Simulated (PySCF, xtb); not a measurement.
B(CCH)(F)(H) (C2H2BF), SMILES FBC#C.

GFN2-xTB (xtb) at its own geometry gives an orbital gap of 4.20 eV and a dipole moment of 1.52 D.

Geometry optimised at PBE-D3(BJ)/def2-SVP.

Task: What does ωB97X/def2-TZVPD (PySCF) give? (The exact figures need the calculation; the answer reports its results.)

Result: gap 11.20 eV (levels -10.98 and 0.22 eV), dipole 1.65 D.
